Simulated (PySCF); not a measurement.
## Correlation energy of Ds¹⁰⁰⁺ (darmstadtium, charge +100)

Starting occupation: [Ne]. Computed with PySCF 2.14 in an even-tempered Gaussian basis (16 s from 28 bohr⁻², ratio 2.6; 14 p from 37 bohr⁻², ratio 2.6; 6 d from 38 bohr⁻², ratio 2.8; 3 f from 760 bohr⁻², ratio 2.8), with X2C-1e with screened-nucleus spin-orbit coupling, Gaussian nucleus. Frozen: 1s2; 8 electrons correlated; the 42 highest virtual spinors left out.

MP2 pair energies summed by pair of shells (mhartree):

```json
{"pair": "2p1/2-2p3/2", "energy": "-119.96", "share (%)": "30.3"}
{"pair": "2p3/2-2p3/2", "energy": "-110.02", "share (%)": "27.8"}
{"pair": "2p3/2-2s1/2", "energy": "-64.99", "share (%)": "16.4"}
{"pair": "2p1/2-2s1/2", "energy": "-46.47", "share (%)": "11.7"}
{"pair": "2p1/2-2p1/2", "energy": "-32.72", "share (%)": "8.3"}
{"pair": "2s1/2-2s1/2", "energy": "-21.89", "share (%)": "5.5"}
```

Total MP2 correlation energy: -396.05 mhartree.

The virtual space was cut to 52 spinors, which keep -322.39 of the -396.05 mhartree of MP2 correlation.

```
  level  correlation energy (mhartree)
   CCSD                        -322.75
    (T)                          -0.01
CCSD(T)                        -322.76
```

Diagnostics: T1 = 9.7e-06, largest double amplitude 0.001.

Cost of the coupled-cluster step: 9.4 s of wall time on 1 thread of AMD EPYC 7R13 Processor (shared host), for 8 occupied and 52 virtual spinors.

The coupled-cluster values are those of the cut space; adding the MP2 remainder, -73.66 mhartree, estimates the full space.

At this charge the one-electron X2C treatment keeps the bare 1/r₁₂, with no two-electron picture change or Breit term. The effect here is smaller than on the frozen 1s shell.
